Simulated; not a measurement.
`B/C=C(\F)Cl` + `OCF` → `BOCF` + `C=C(F)Cl` at 400 K and 1 bar (ligand exchange at a B–C bond).

Program: an electronic-structure code. Geometries: PBE0-D4/def2-TZVP. ΔE: electronic, gas phase. CBS: MP2 limit from def2 TZ/QZ plus the TZ coupled-cluster correction, frozen cores. One conformer a species, not always the lowest.

| species | CCSD(T)/CBS energy (Eh) | H − E (kJ/mol) | S (J/(mol·K)) |
| --- | --- | --- | --- |
| `B/C=C(\F)Cl` | -662.22491 | 149.4 | 339.9 |
| `OCF` | -214.81254 | 136.0 | 272.5 |
| `BOCF` | -240.23545 | 172.4 | 310.7 |
| `C=C(F)Cl` | -636.83922 | 112.5 | 301.9 |

H − E and S are ideal-gas, rigid-rotor, harmonic terms from PBE0-D4/def2-TZVP, for one conformer and one mirror image of each species. 1 Eh = 2625.50 kJ/mol, R = 8.31446 J/(mol·K).

Question: By hand: ΔE, ΔH, ΔS and ΔG.

Answer: ΔE = (-240.23545) + (-636.83922) − (-662.22491) − (-214.81254) = -0.03722 Eh = -97.7 kJ/mol. Δ(H − E) = 172.4 + 112.5 − 149.4 − 136.0 = -0.5, so ΔH = -98.2 kJ/mol. ΔS = 310.7 + 301.9 − 339.9 − 272.5 = 0.2 J/(mol·K). ΔG = -98.2 − 400 × (0.2)/1000 = -98.3 kJ/mol.

Question: By hand: the equilibrium constant, and the temperature at which ΔG would vanish if ΔH and ΔS stayed fixed.

Answer: log₁₀ K = −ΔG/(RT ln 10) = 12.8. ΔH and −TΔS have one sign here, so there is no such temperature.

The number of gas molecules stays the same, so ΔS is small and ΔH decides. A doubt of 5 kJ/mol in ΔE shifts log₁₀ K by 0.7 here. Other conformers and mirror images would add mixing entropy, several J/(mol·K) or more a flexible species. These are equilibria of isolated gas molecules and say nothing of rates. Largest T1 diagnostic: 0.013 (customary marks: 0.02 for closed shells, 0.045 for open ones).

ΔS is within the doubt of such terms, so its sign, and with it that verdict, could turn.

Wall-clock times of runs on species here (6 to 8 atoms): PBE0-D4/def2-TZVP relaxation (4 runs), 6.5 to 27 s each; PBE0-D4/def2-TZVP vibrational analysis (4 runs), 24 s to 2.2 min each. They ran on 2 threads of Arm Neoverse V1 or Arm Neoverse V2 (where recorded). Some hosts were shared, so the times are rough. The program was a development build.
